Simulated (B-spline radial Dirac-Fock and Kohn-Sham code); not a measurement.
**Ionisation of each subshell: Rn⁷²⁺**

System: the Rn⁷²⁺ ion in the configuration [Ne] 3s2 3p2; nuclear rms radius 5.6915 fm (A = 222).

Method: multi-electron Dirac-Fock with separately optimised hole states, Breit and Lamb-shift corrections added in first order. Computed with a radial atomic solver. No correlation. Energies are counted from the vacuum level.

All terms are in eV, carry their sign (relaxation lowers the binding energy) and add up to the binding energy; ⟨r⟩ is the mean radius of the orbital in the initial state.

```
subshell  −ε (Koopmans)  relaxation    Breit  self-energy  vacuum polarisation  binding energy  ⟨r⟩ (bohr)
       K       105668.8      -32.27  -372.99      -261.85                59.43        105061.1       0.015
      L1        24460.7       -5.66   -44.18       -42.19                 9.09         24377.7       0.062
      L2        23810.6       -8.55   -72.72        -2.83                 0.84         23727.4       0.050
      L3        20985.9       -6.07   -39.09        -4.10                -0.25         20936.4       0.059
      M1         9853.6       -0.55   -11.05       -11.54                 2.44          9832.9       0.151
    M2,3         9134.6       -0.57   -12.20        -1.37                 0.05          9120.5       0.154
```

For the deepest level, K (1s), the Breit terms make up -0.355 % of the binding energy, QED -0.193 % and orbital relaxation -0.031 %.

Going to the tabulated ground configuration of the next ion removes an electron from M2,3 (3p), computed at 9120.5 eV. NIST lists 9610 ± 70 eV as the ionisation energy of this species (theoretical), +489.54 eV from the computed value. Where a p, d or f shell is open in either ion the computed value averages over both j values and all terms, while the table refers to the lowest levels; that difference holds spin-orbit splitting (largest in heavy or highly charged ions), term energies where several electrons share open shells, and correlation, and it can reach 10 % or more.
